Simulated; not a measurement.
A nudged elastic band was laid between two geometries of C2H6ClNOSi (12 atoms, charge 0, multiplicity 1).

The calculation used RKS B3LYP-D4/def2-SVP.

* movable images: 7
* climbing image: yes
* spring: 5.0 eV/Å²
* optimiser: quadratic models (default)
* start path: through a guess of the saddle point
* force threshold: 0.05 eV/Å
* iteration limit: 60
* end points: relaxed

First end point:

```xyz
12
Properties=species:S:1:pos:R:3
N 2.154 0.475 -0.803
C 0.804 0.343 -0.919
O 0.244 0.146 -1.989
Si -0.327 0.464 0.643
C -1.564 -0.949 0.438
Cl -2.849 -0.859 1.711
H 2.605 0.622 0.091
H 2.727 0.415 -1.640
H 0.432 0.331 1.922
H -1.027 1.774 0.609
H -2.042 -0.885 -0.549
H -1.079 -1.933 0.519
```

Last end point:

```xyz
12
Properties=species:S:1:pos:R:3
N 1.786 1.311 -1.084
C 1.183 0.320 -0.564
O 1.442 -0.931 -1.018
Si -0.124 0.281 0.833
C -1.583 -0.765 0.234
Cl -2.847 -0.863 1.529
H 1.500 2.197 -0.661
H 2.113 -0.840 -1.721
H 0.465 -0.327 2.055
H -0.548 1.682 1.101
H -2.053 -0.335 -0.662
H -1.258 -1.787 -0.007
```

Which bonds break or form, and what moves?

Bonds broken: N1–H8. Bonds formed: O3–H8.

What energy profile does the band end with?

The forces met the threshold. The highest image is number 4 of 0 to 8, 43.8 kcal/mol above the first end and 30.8 kcal/mol above the last; the last end lies 13.1 kcal/mol above the first. Neighbouring images differ by up to 1.7 eV, so the band resolves the path poorly. A vibrational analysis at the climbing image gives 2 clearly imaginary modes (1893i, 46i cm⁻¹): a point of higher order, so a lower path passes nearby. The orbitals stay closed-shell, which can raise the energy where a bond breaks towards radicals; this wasn't checked here.

```
image  path coordinate (Å)  energy (kcal/mol)  N1–H8 (Å)  O3–H8 (Å)
    0                 0.00                0.0       1.02       2.52
    1                 0.68                0.2       1.02       2.52
    2                 1.36                0.5       1.02       2.52
    3                 2.04                5.4       1.02       2.15
    4                 2.72               43.8       1.34       1.33
    5                 3.35               16.9       1.98       0.99
    6                 3.98               13.6       2.26       0.98
    7                 4.61               13.2       2.26       0.98
    8                 5.24               13.1       2.27       0.98
```

What is the geometry of the highest image?


```xyz
12
Properties=species:S:1:pos:R:3:forces:R:3
N 2.157 0.862 -0.854 0.00 0.00 -0.04
C 1.034 0.235 -0.626 -0.03 -0.02 0.00
O 0.842 -0.584 -1.607 0.02 0.01 -0.01
Si -0.243 0.321 0.794 -0.01 0.01 0.03
C -1.645 -0.848 0.318 -0.01 -0.01 -0.01
Cl -2.918 -0.832 1.606 0.01 0.00 0.00
H 2.574 1.579 -0.266 0.02 0.01 0.01
H 1.987 0.027 -1.889 0.00 0.00 0.02
H 0.410 -0.111 2.058 0.01 0.00 0.00
H -0.730 1.720 0.929 0.01 0.01 -0.01
H -2.110 -0.547 -0.632 0.00 0.00 0.00
H -1.282 -1.878 0.202 0.00 0.00 0.00
```

Run time: 4.4 min on 2 threads of Arm Neoverse V1 (shared host), peak memory 0.31 GiB.
